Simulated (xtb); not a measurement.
xtb was given this input:
```
$ xtb mol.xyz --gfn 2 --uhf 1 --opt vtight --json

# file mol.xyz
2

Cl    -0.00674292     0.04812247     0.86700185
O     -0.03377204    -0.01837130    -0.76861394
```

Predict the total energy at the end of the optimisation from GFN2-xTB (xtb).

-8.4744 Eh

What is the computed dipole moment (GFN2-xTB)?

2.15 D
